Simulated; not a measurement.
Results of a calculation; reference values are marked as such.
Fl, configuration [Rn] 5f13 6d10 7s1 7p4 (a chosen configuration; the ground configuration is not known). Code: a radial shooting solver on a logarithmic mesh with Libxc functionals. Model: scalar-relativistic Kohn-Sham, BLYP, spin-polarised, spherical densities, point nucleus; open shells are filled with parallel spins first (spin-orbit coupling, left out, can overturn this in heavy ions).

Normalised radial functions P(r) = r R(r), r in bohr:

r	6p up	7s up	7p up
0.001596	0.0142	0.0793	0.0043
0.002198	0.0227	0.0841	0.0069
0.003027	0.0360	0.0843	0.0110
0.004168	0.0562	0.0768	0.0171
0.00574	0.0858	0.0580	0.0261
0.007905	0.1266	0.0252	0.0386
0.01097	0.1785	-0.0229	0.0544
0.01511	0.2292	-0.0756	0.0698
0.02081	0.2557	-0.1137	0.0779
0.02866	0.2176	-0.1058	0.0662
0.03947	0.0753	-0.0275	0.0228
0.05436	-0.1553	0.0969	-0.0475
0.07546	-0.3362	0.1629	-0.1024
0.1039	-0.2253	0.0485	-0.0680
0.1431	0.1979	-0.1703	0.0613
0.1971	0.4679	-0.1788	0.1417
0.2714	0.0609	0.1360	0.0136
0.3737	-0.5958	0.2902	-0.1826
0.5147	-0.4075	-0.0959	-0.1036
0.7145	0.6133	-0.4434	0.2115
0.9839	1.1702	-0.0759	0.2776
1.355	0.8596	0.5916	-0.0592
1.866	0.3350	0.8368	-0.4769
2.57	0.0694	0.5933	-0.6469
3.539	0.0068	0.2486	-0.5289
4.912	0.0002	0.0570	-0.2865
6.765	0.0000	0.0068	-0.1040
9.316	0.0000	0.0003	-0.0229

6p up: eigenvalue -86.565 eV, 4 radial nodes at r = 0.0442, 0.125, 0.279, 0.593 bohr, <r> = 1.09 bohr, 90 % of the charge inside 1.54 bohr. 7s up: eigenvalue -20.123 eV, 6 radial nodes at r = 0.00949, 0.0425, 0.112, 0.241, 0.485, 1.02 bohr, <r> = 2.04 bohr, 90 % of the charge inside 2.94 bohr. 7p up: eigenvalue -5.277 eV, 5 radial nodes at r = 0.0441, 0.125, 0.277, 0.576, 1.30 bohr, <r> = 3.13 bohr, 90 % of the charge inside 4.65 bohr.

The calculation behind this took 0.43 s of wall time on one thread (processor not recorded).
